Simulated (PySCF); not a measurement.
# Computed vibrations of Eu(NCS)2

Eu(NCS)2 (singlet in the valence; each metal's 4f electrons, 7 of them, lie in its core potential, out of spins and levels). PySCF 2.14.0, RKS BP86, Eu lcecp-0-SVP with ECP53, N def2-SVP, C def2-SVP, S def2-SVP; non-relativistic Hamiltonian with scalar-relativistic core potentials where named; density fitting; no spin-orbit coupling. Central differences of gradients.

```xyz
7

Eu    0.0000    0.0000    0.0000
N     0.0000    0.0000    2.3806
C     0.0000    0.0000    3.5965
S     0.0000    0.0000    5.2004
N     0.0000    0.0000   -2.3806
C     0.0000    0.0000   -3.5965
S     0.0000    0.0000   -5.2004
```

Run from Python with OMP_NUM_THREADS=2. Where DIIS fails, smearing, a level shift and second-order steps follow.
It took 49 s on 2 threads of Arm Neoverse V2, on a shared host.

What are the harmonic wavenumbers and infrared intensities?

Modes are labelled in D∞h; negative numbers are unstable modes, those under 60 cm⁻¹ near the noise; a finer grid moves soft modes by up to 10 cm⁻¹.
```csv
cm⁻¹,km/mol,symmetry
-19,–,πu
-19,–,πu
63,25.2,πu
63,25.2,πu
63,0.0,πg
63,0.0,πg
212,0.0,σg+
240,213.0,σu+
494,0.0,πg
494,0.0,πg
496,10.2,πu
496,10.2,πu
896,23.1,σu+
901,0.0,σg+
2000,3165.7,σu+
2022,0.0,σg+
```

Is this a minimum?

Yes, within the noise of the softest modes. 

An lcecp potential fixes the number of 4f electrons, so in runs with it no electron can move into or out of that shell.
